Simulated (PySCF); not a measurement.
**Electric field gradients and quadrupole coupling constants**

C5H13F2NSi2.
Geometry (GFN2-xTB, Å), atoms numbered from 1 in this order:
```
atom  x, y, z in Å
N1     3.564   -1.038   -0.172
Si2    3.444    0.660    0.072
Si3    1.296    1.227   -0.564
C4     0.068    0.199    0.543
F5     0.377   -1.143    0.428
F6     0.361    0.480    1.865
C7    -1.412    0.409    0.312
C8    -2.393   -0.530    1.040
C9    -3.130   -0.759   -0.288
C10   -1.967   -0.085   -1.033
H11    2.815   -1.636    0.143
H12    4.448   -1.505   -0.046
H13    3.754    1.127    1.438
H14    4.456    1.237   -0.819
H15    0.847    0.934   -1.931
H16    0.878    2.606   -0.287
H17   -1.622    1.463    0.498
H18   -2.969   -0.083    1.846
H19   -1.901   -1.427    1.409
H20   -3.327   -1.796   -0.550
H21   -4.057   -0.194   -0.358
H22   -2.232    0.686   -1.753
H23   -1.303   -0.804   -1.509
```

Field gradients from the PBE0/pcSseg-1 density (PySCF, non-relativistic), principal values in atomic units, ordered |Vxx| ≤ |Vyy| ≤ |Vzz|:

```csv
atom,Vxx,Vyy,Vzz
N1,0.3615,0.5932,-0.9548
```

Task: Find the asymmetry η = (Vxx − Vyy)/Vzz and the couplings χ = eQV/h (234.96 MHz × Q in barn × V in au), with Q(14N) = 0.02044 b.

Result: 
```json
{"atom": "N1", "environment": "silicon-bound nitrogen", "nucleus": "14N", "η": "0.24", "χzz (MHz)": "-4.585", "χxx (MHz)": "1.736", "χyy (MHz)": "2.849"}
```

The tensor is traceless: Vxx + Vyy + Vzz = 0.

Task: What is Vzz at N1 in SI units (1 au = 9.71736 × 10²¹ V/m²)?

Result: -0.9548 au = -9.278 × 10²¹ V/m².

Task: And the gradient at the other heavy atoms, for which no coupling is worked out here?

Result: 
| atom | environment | Vzz (au) | η |
| --- | --- | --- | --- |
| Si2 | SiH2 silicon | 0.213 | 0.63 |
| Si3 | SiH2 silicon | 0.288 | 0.64 |
| C4 | CF2 carbon | -0.623 | 0.71 |
| F5 | fluorine of a CF2 group | 2.816 | 0.08 |
| F6 | fluorine of a CF2 group | 2.863 | 0.09 |
| C7 | four-membered-ring carbon | 0.074 | 0.56 |
| C8 | four-membered-ring carbon | -0.094 | 0.85 |
| C9 | four-membered-ring carbon | -0.072 | 0.42 |
| C10 | four-membered-ring carbon | -0.082 | 0.81 |

Task: What couplings would deuterons (Q(2H) = 0.00286 b) have in place of the hydrogens, at this geometry?

Result: 
```
atom  bonded to  bond length (Å)  Vzz (au)     η  χzz (kHz)
 H11         N1            1.008    0.4200  0.17        282
 H12         N1            1.007    0.4299  0.17        289
 H13        Si2            1.476    0.1516  0.03        102
 H14        Si2            1.467    0.1600  0.03        107
 H15        Si3            1.468    0.1607  0.03        108
 H16        Si3            1.468    0.1606  0.02        108
 H17         C7            1.091    0.3029  0.05        204
 H18         C8            1.087    0.3155  0.00        212
 H19         C8            1.088    0.3095  0.01        208
 H20         C9            1.088    0.3149  0.00        212
 H21         C9            1.088    0.3135  0.01        211
 H22        C10            1.088    0.3151  0.01        212
 H23        C10            1.088    0.3097  0.01        208
```

Geometry: GFN2-xTB, one conformer, isolated molecule. GFN2-xTB bond lengths can be off by several hundredths of an ångström, more for odd bonds, and the gradients follow them. The small basis limits the accuracy of the gradients.

These values come from a run that also computed NMR shieldings. On one thread, Arm Neoverse V2 (aarch64), shared host, this took 81 s (with the writing of density and orbital grids) and 1.1 GiB of memory at its peak.
